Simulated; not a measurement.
One start relaxed at several levels (unnamed code in def2-TZVP with def2 ECPs; no orbitals frozen; the program runs unrestricted): MoH4, multiplicity 3.

```xyz
5

Mo    -0.0256    -0.0255    -0.0102
H     -0.0142     0.0412     1.8452
H      1.7573     0.0014    -0.6066
H     -0.8599     1.4918    -0.6057
H     -0.8576    -1.5089    -0.6228
```
Charge 0, spin multiplicity 3.

CCSD(T) started from a stationary point reached with PBE0/def2-TZVP with def2 ECPs. Bonds are judged by distance (1.2 times the sum of covalent radii, 1.32 for bridging hydrogen, 1.5 where pieces are held stiffly; atoms across a flat four-ring of two O, N, S or halogen bridges, and doubly bridged s-block atoms, are not joined).

The multiplicity alone is fixed; the levels may sit in different spatial states.

```json
[
 {"level": "PBE", "first stationary point": "minimum", "lowering from it (kcal/mol)": "0.0", "final structure": "same bonds, tetrahedral", "point group": "Td", "Mo–H bonds (Å)": "1.695", "lowest mode (cm⁻¹)": "542", "rough cost (core-s, shared machine)": "40"},
 {"level": "r2SCAN", "first stationary point": "minimum", "lowering from it (kcal/mol)": "0.0", "final structure": "same bonds, tetrahedral", "point group": "Td", "Mo–H bonds (Å)": "1.689", "lowest mode (cm⁻¹)": "569", "rough cost (core-s, shared machine)": "60"},
 {"level": "B3LYP (VWN5)", "first stationary point": "minimum", "lowering from it (kcal/mol)": "0.0", "final structure": "same bonds, tetrahedral", "point group": "Td", "Mo–H bonds (Å)": "1.694", "lowest mode (cm⁻¹)": "552", "rough cost (core-s, shared machine)": "50"},
 {"level": "PBE0", "first stationary point": "minimum", "lowering from it (kcal/mol)": "0.0", "final structure": "same bonds, tetrahedral", "point group": "Td", "Mo–H bonds (Å)": "1.686", "lowest mode (cm⁻¹)": "552", "rough cost (core-s, shared machine)": "50"},
 {"level": "CCSD(T)", "first stationary point": "minimum", "lowering from it (kcal/mol)": "0.0", "final structure": "same bonds, tetrahedral", "point group": "Td", "Mo–H bonds (Å)": "(withheld)", "lowest mode (cm⁻¹)": "(withheld)", "rough cost (core-s, shared machine)": "400 (from a pre-relaxed start)"}
]
```

Estimate the withheld CCSD(T) entries.


- CCSD(T), Mo–H bonds (Å): 1.690
- CCSD(T), lowest mode (cm⁻¹): 514

No other multiplicity that converged ends lower. Spin–orbit coupling is left out, which matters for heavy atoms.
PBE, B3LYP (VWN5): At the end point <S²> = 2.02.
r2SCAN, PBE0: At the end point <S²> = 2.03.
CCSD(T): <S²> of the reference determinant is 2.11 against 2.00 for a pure state.
CCSD(T): Frozen orbitals beyond the core potentials: 0.
